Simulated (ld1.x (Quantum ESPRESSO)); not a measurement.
How hard is this Tc TM potential?

* Element: Tc
* Generator: ld1.x (Quantum ESPRESSO) 7.5
* Type: norm-conserving Troullier–Martins (Kleinman–Bylander form)
* Functional: PBE
* Relativity: scalar-relativistic
* Frozen core: [Ar] 3d10
* Valence charge: 15
* Reference configuration: 4s2 4p6 4d5 5s1 5p0 (charge +1)
* Partial waves: 4p (bound): rc 1.75 bohr; 4d (bound): rc 2.15 bohr; 4s (bound): rc 1.25 bohr
* Local potential: the s channel
* Core correction: a·sin(br)/r model core inside 0.60 bohr

Occupied shells without a wave of their own: 5s. They enter only through the test configuration that unscreens the potential, and ld1.x also counts them in the model core charge.

The pseudo-atom Hamiltonian at the reference potential is diagonalised in spherical Bessel functions j_l(qr) that vanish at 20 bohr, with q² up to the cutoff. All-electron valence levels (Ry): 4p -3.8897, 5p -0.5048, 4d -1.0360, 4s -5.9493, 5s -0.8374.

Question: How do the lowest levels (Ry) of each channel move with the cutoff, and are there ghosts?

Answer:

```csv
cutoff (Ry),p #1,p #2,p #3,d #1,s #1,s #2,f #1,Σ f·Δε (mRy)
8,-3.0349,-0.4161,-0.1294,-0.5001,-5.2612,-0.7708,-0.0615,9265.7
21,-3.8747,-0.5067,-0.1516,-0.9472,-5.6245,-0.8032,-0.0616,1231.8
40,-3.8890,-0.5149,-0.1539,-1.0355,-5.9142,-0.8468,-0.0616,82.2
70,-3.8897,-0.5161,-0.1543,-1.0360,-5.9319,-0.8493,-0.0616,37.2
110,-3.8897,-0.5167,-0.1544,-1.0360,-5.9480,-0.8513,-0.0616,2.8
200,-3.8897,-0.5168,-0.1545,-1.0360,-5.9493,-0.8515,-0.0616,0.1
400,-3.8897,-0.5168,-0.1545,-1.0360,-5.9493,-0.8515,-0.0616,0.0
```

Result: no extra level below or beside the all-electron valence levels (p, d, s, f tested); 10 mRy is reached at 90 Ry and 1 mRy at 160 Ry.

ld1.x takes every shell without a wave as core, so the model core holds the 5s electrons as well and exchange and correlation see them twice. This cancels in the reference configuration, but the file is broken for other ones, and its errors say nothing about a proper core correction. Its largest configuration-test error is -527 meV.

The calculation behind this needed 2.1 s of wall time on one thread (processor not recorded).
